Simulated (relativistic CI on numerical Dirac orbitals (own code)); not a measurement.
Judd-Ofelt analysis for Cf⁴⁺

Method of calculation: Dirac-Coulomb-Breit CI, KLI orbitals optimised for each configuration, model QED (radiative potential, 1s self-energy scaled to tabulated hydrogen-like ionisation energies), unscaled Slater integrals (own radial code, finite nucleus).

Configuration 5f⁸ alone, in intermediate coupling. Take Ω₂ = 7.62, Ω₄ = 5.17, Ω₆ = 4.75 (10⁻²⁰ cm²) and refractive index n = 1.84 as given. A_ED = 64π⁴e²ν³ n(n² + 2)²/[27h(2J + 1)] Σ Ω_λ |U^λ|², in Gaussian units with ν in cm⁻¹, and A_MD is n³ times the free-ion magnetic-dipole rate; a dash marks a rate that is forbidden or under 2 % of the level's free-ion decay.

Emitting level ⁵D4 at 19608 cm⁻¹ (radiative decay alone: multiphonon quenching in a host is left out, and the level can lie too high or too low):

```
 To  ν (cm⁻¹)  U² squared  U⁴ squared  U⁶ squared  Free-ion A(M1) (s⁻¹)
⁷F6     19608      0.0002      0.0293      0.0491                     -
⁷F5     14081      0.1687      0.0059      0.0612                    68
⁷F4     13909      0.0001      0.0054      0.0098                  2.15
⁷F3     10680      0.0575      0.0128      0.0146                  13.4
⁷F2      9776      0.0089      0.0030      0.0016                     -
⁷F1      8266      0.0000      0.0359      0.0000                     -
⁷F0      7887      0.0000      0.0203      0.0000                     -
```

(1) Give the rates, branching ratios and the radiative lifetime.

## Answers

(1) The rates are:

```csv
To,λ (nm),A_ED (s⁻¹),A_MD (s⁻¹),β (%)
⁷F6,510,1390,0,30.2
⁷F5,710,2140,423,55.8
⁷F4,719,95.8,13.4,2.4
⁷F3,936,333,83.5,9.1
⁷F2,1023,40.5,0,0.9
⁷F1,1210,49.9,0,1.1
⁷F0,1268,24.6,0,0.5
```

τ_rad = 2.18e-04 s. Computed level positions enter as ν³, so measured ones would change the rates. For the strongest line (710 nm) and an assumed effective width Δλ = 15 nm (300 cm⁻¹), the Füchtbauer-Ladenburg formula σ = λ⁴A/(8πcn²Δλ) gives a peak emission cross-section of 1.7 × 10⁻²⁰ cm².

Run time: the calculation behind this took 0.24 s (wall time) on one thread (processor not recorded).
